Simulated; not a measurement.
Program: an electronic-structure code.

The input (input.yaml):

```yaml
crystal:
  periodic: [false, false, false]
  atoms:
    - { symbol: Si, position_ang: [0.7708, -0.3704, -0.7069] }
    - { symbol: S, position_ang: [2.0279, 0.4469, 1.322] }
    - { symbol: H, position_ang: [0.5397, -1.8075, -0.6607] }
    - { symbol: H, position_ang: [2.0147, -0.2996, -1.5124] }
    - { symbol: O, position_ang: [-0.1019, 0.8421, -1.3456] }
    - { symbol: H, position_ang: [0.2703, 0.0785, 1.1884] }
    - { symbol: Si, position_ang: [-1.4534, -0.4045, 0.6449] }
    - { symbol: H, position_ang: [1.7393, 1.717, 1.0754] }
    - { symbol: H, position_ang: [0.2231, 1.3802, -2.0666] }
    - { symbol: H, position_ang: [-2.2097, 0.7151, 1.2173] }
    - { symbol: H, position_ang: [-1.6909, -1.5972, 1.4684] }
    - { symbol: H, position_ang: [-2.1298, -0.7005, -0.6241] }
basis:
  gaussian: { orbitals: cc-pVDZ }
hamiltonian:
  xc: blyp
  dispersion: d4
neb:
  order_check: false
  images: 9
  f_tol: 0.05
  max_iterations: 8
  final_atoms:
    - { symbol: Si, position: [0.7708, -0.3704, -0.7069] }
    - { symbol: S, position: [2.0279, 0.4469, 1.322] }
    - { symbol: H, position: [0.5397, -1.8075, -0.6607] }
    - { symbol: H, position: [2.0147, -0.2996, -1.5124] }
    - { symbol: O, position: [-0.1019, 0.8421, -1.3456] }
    - { symbol: H, position: [0.2703, 0.0785, 1.1884] }
    - { symbol: Si, position: [-1.4534, -0.4045, 0.6449] }
    - { symbol: H, position: [1.7393, 1.717, 1.0754] }
    - { symbol: H, position: [0.2231, 1.3802, -2.0666] }
    - { symbol: H, position: [-2.2097, 0.7151, 1.2173] }
    - { symbol: H, position: [-1.6909, -1.5972, 1.4684] }
    - { symbol: H, position: [-2.1298, -0.7005, -0.6241] }
  initial_path: idpp
```

Run as:

```bash
$ dft run input.yaml --threads 2 --pin off --max-ram 3072MiB --backend cpu --events-out ev --progress --plain --runs-dir out
```

Task: What does the program answer?

Result: The input was rejected before any iteration.

```
Error: 12 input errors — fix all and re-run
  1. invalid value for `neb.final_atoms`: atom 0 takes position alone, and under basis.gaussian position_ang alone
  2. invalid value for `neb.final_atoms`: atom 1 takes position alone, and under basis.gaussian position_ang alone
  3. invalid value for `neb.final_atoms`: atom 2 takes position alone, and under basis.gaussian position_ang alone
  4. invalid value for `neb.final_atoms`: atom 3 takes position alone, and under basis.gaussian position_ang alone
  5. invalid value for `neb.final_atoms`: atom 4 takes position alone, and under basis.gaussian position_ang alone
  6. invalid value for `neb.final_atoms`: atom 5 takes position alone, and under basis.gaussian position_ang alone
  7. invalid value for `neb.final_atoms`: atom 6 takes position alone, and under basis.gaussian position_ang alone
  8. invalid value for `neb.final_atoms`: atom 7 takes position alone, and under basis.gaussian position_ang alone
  9. invalid value for `neb.final_atoms`: atom 8 takes position alone, and under basis.gaussian position_ang alone
 10. invalid value for `neb.final_atoms`: atom 9 takes position alone, and under basis.gaussian position_ang alone
 11. invalid value for `neb.final_atoms`: atom 10 takes position alone, and under basis.gaussian position_ang alone
 12. invalid value for `neb.final_atoms`: atom 11 takes position alone, and under basis.gaussian position_ang alone
```

Cost: the BLYP-D4/cc-pVDZ path search behind this (12 atoms in its input) lasted 0.02 s of wall time on 2 threads of AMD EPYC 9R45 (Zen 5). The host was shared with other jobs. The program was a development build.
